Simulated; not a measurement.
Total energies of NiH2(phosphinine)2 (C10H12NiP2) from the program at PBE-D4/def2-SVP, gas phase (1 Eh = 27.2114 eV = 2625.5 kJ/mol). The reference geometry is relaxed at PBE-D4/def2-SVP.

```
atom   x (Å)   y (Å)   z (Å)
 Ni1   1.059  -1.511  -0.358
  H2   2.261  -2.459  -0.757
  H3   1.562  -3.000  -0.537
  P4  -0.928  -1.667   0.289
  C5  -2.383  -1.862  -0.655
  C6  -3.671  -1.876  -0.110
  C7  -3.945  -1.740   1.262
  C8  -2.927  -1.581   2.219
  C9  -1.564  -1.530   1.909
 H10  -2.261  -1.974  -1.744
 H11  -4.523  -2.004  -0.799
 H12  -4.992  -1.758   1.599
 H13  -3.220  -1.489   3.279
 H14  -0.834  -1.394   2.723
 P15   1.789   0.442  -0.572
 C16   2.475   1.499   0.636
 C17   2.863   2.820   0.388
 C18   2.743   3.452  -0.862
 C19   2.224   2.793  -1.990
 C20   1.773   1.469  -1.983
 H21   2.599   1.086   1.650
 H22   3.288   3.400   1.225
 H23   3.067   4.499  -0.960
 H24   2.168   3.354  -2.939
 H25   1.377   1.033  -2.914
```

```tsv
state	geometry	energy (Eh)
charge 0 singlet	reference	-2577.61201
charge 1 doublet	reference	-2577.36557
charge 0 triplet	relaxed at PBE-D4/def2-SVP	-2577.54724
free Ni atom (triplet)	–	-1507.78885
free H atom (doublet)	–	-0.49863
free P atom (quartet)	–	-340.98790
free C atom (triplet)	–	-37.75124
```

Q: Work out the vertical ionisation energy to the doublet.

A: E(charge 1 doublet) − E(charge 0 singlet) = -2577.36557 − (-2577.61201) = 0.24644 Eh = 6.71 eV. For comparison, −ε of the highest occupied level is 4.10 eV at this level, 2.61 eV less.

Q: Which of the charge 0 states is lowest, and how far above it are the others?

A: The singlet. triplet: -2577.54724 − (-2577.61201) = 0.06477 Eh = 170.1 kJ/mol.

Q: What is the binding energy per atom against free atoms?

A: Atoms: 1 × (-1507.78885) + 12 × (-0.49863) + 2 × (-340.98790) + 10 × (-37.75124) = -2573.26061 Eh. Binding: -2573.26061 − (-2577.61201) = 4.35140 Eh = 118.41 eV, or 4.74 eV for each of 25 atoms (no zero-point energy, no counterpoise term).

The restricted singlet is unstable towards broken spin symmetry in Hartree–Fock (as tested in another run); at PBE-D4/def2-SVP this wasn't settled. At PBE-D4/def2-SVP the gap within one spin of the charge 1 doublet nearly closes, so an electron or hole may be smeared out by delocalisation error.

Time and hardware: 3 timed runs behind this (PBE-D4/def2-SVP single point; inputs of 25 atoms) took 4 to 12 s of wall time each, on 6 threads of Intel Xeon at 2.7 GHz. Launch command: `dft run in.yaml --threads 6 --pin off --events-out ev --progress --plain --max-ram 7833MiB`. The hosts were shared with other jobs. The program was a development build.
